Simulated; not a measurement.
Values are calculated unless marked as measured or tabulated.
Species: Lr LXXIX. Configuration: [Ar] 3d7. Level of theory: scalar-relativistic Kohn-Sham, r2SCAN, spin-polarised, spherical densities, finite nucleus; open shells are filled with parallel spins first (spin-orbit coupling, left out, can overturn this in heavy ions); meta-GGA in the generalised Kohn-Sham scheme; Fermi nuclear charge, rms radius 5.95 fm (estimated from 0.836 A^(1/3) + 0.57 fm) (a radial shooting solver on a logarithmic mesh with Libxc functionals).

Unscreened Slater integrals over Kohn-Sham orbitals (eV). They are taken over the spin-up orbitals. Empty in this configuration: 4s.

\begin{tabular}{lr}
integral & value \\ \hline
F0(3d,3d) & 215.55 \\
F2(3d,3d) & 111.19 \\
F4(3d,3d) & 71.882 \\
F0(3d,3p) & 201.97 \\
F2(3d,3p) & 96.984 \\
G1(3d,3p) & 104.54 \\
G3(3d,3p) & 69.768 \\
F0(3d,3s) & 207.03 \\
G2(3d,3s) & 88.828 \\
F0(3d,4s) & 129.00 \\
G2(3d,4s) & 13.450 \\
F0(3p,3p) & 194.52 \\
F2(3p,3p) & 96.475 \\
F0(3p,3s) & 198.28 \\
G1(3p,3s) & 128.94 \\
F0(3p,4s) & 126.72 \\
G1(3p,4s) & 13.823 \\
F0(3s,3s) & 202.76 \\
F0(3s,4s) & 127.84 \\
G0(3s,4s) & 10.534 \\
F0(4s,4s) & 104.11 \\
\end{tabular}

Derived for the open shells (J is the average intra-shell exchange parameter used in DFT+U). 3d: Racah B = F2/49 - 5 F4/441 = 1.454 eV, C = 35 F4/441 = 5.705 eV, C/B = 3.92, F4/F2 = 0.646, J = (F2 + F4)/14 = 13.08 eV.

Timing: the calculation behind this took 0.13 s of wall time on one thread (processor not recorded).
